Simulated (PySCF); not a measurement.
**Fl¹⁰⁴⁺ (flerovium, charge +104): Hartree-Fock from Schrödinger to Dirac-Coulomb-Breit**

Occupied: 1s1/2, 2s1/2, 2p1/2, 2p3/2. Hartree-Fock calculated with PySCF 2.14 in an even-tempered Gaussian basis (18 s from 40 bohr⁻², ratio 2.3; 16 p from 49 bohr⁻², ratio 2.3), Gaussian nucleus throughout. NR is non-relativistic, sf-X2C the spin-free one-electron X2C Hamiltonian, X2C adds the bare one-electron spin-orbit term, X2C-SNSO screens it by Boettger's factors, DC is four-component Dirac-Coulomb, and the Gaunt and Breit terms are added at first order (total energies over the DC spinors, levels after relaxing the spinors in that mean field). QED terms are absent. Levels marked empty are virtual spinors of this ion.

```csv
Hamiltonian,E (hartree)
NR,-25004.3548
sf-X2C,-30529.0665
X2C,-30869.6886
X2C-SNSO,-30854.3127
DC,-30893.6052
DC+Gaunt,-30828.6040
DC+Breit,-30833.5466
```

```csv
level (eV),NR,sf-X2C,X2C,X2C-SNSO,DC,DC+Gaunt,DC+Breit
1s1/2,-169423.1,-214827.6,-214546.4,-214559.2,-215046.3,-213972.5,-214033.8
2s1/2,-39850.2,-53773.5,-53699.9,-53703.1,-53803.8,-53659.1,-53672.2
2p1/2,-39249.5,-43185.2,-53092.9,-52805.1,-52945.9,-52698.3,-52714.8
2p3/2,-39249.5,-43185.2,-40487.7,-40529.5,-40575.4,-40455.6,-40473.8
3s1/2 (empty),-17031.8,-21446.4,-21432.5,-21433.1,-21457.5,-21418.0,-21423.3
3p1/2 (empty),-16822.2,-18467.9,-21192.5,-21116.8,-21154.7,-21091.4,-21097.9
3p3/2 (empty),-16822.2,-18467.9,-17683.9,-17696.2,-17706.6,-17674.9,-17681.3
```

Q: How large are the two-electron picture-change error of X2C and the Breit correction in the total energy?

A: X2C-1e lies 23.9167 hartree above Dirac-Coulomb; Gaunt adds 65.0012 and the full Breit term 60.0587 hartree.

```tsv
interval (eV)	X2C	X2C-SNSO	DC	DC+Gaunt	DC+Breit
2p3/2 − 2p1/2	12610	12280	12370	12240	12240
3p3/2 − 3p1/2	3509	3421	3448	3417	3417
```

Weight of the small component: 1s1/2 0.216, 2s1/2 0.0544, 2p1/2 0.0550, 2p3/2 0.0416, 3s1/2 0.0214, 3p1/2 0.0214, 3p3/2 0.0177.

The whole ladder took 140 s of wall time on 1 thread of Neoverse-V1 (shared host), launched as `OMP_NUM_THREADS=1 python relrun3.py TASK.json OUT` (a driver that calls PySCF for each Hamiltonian).
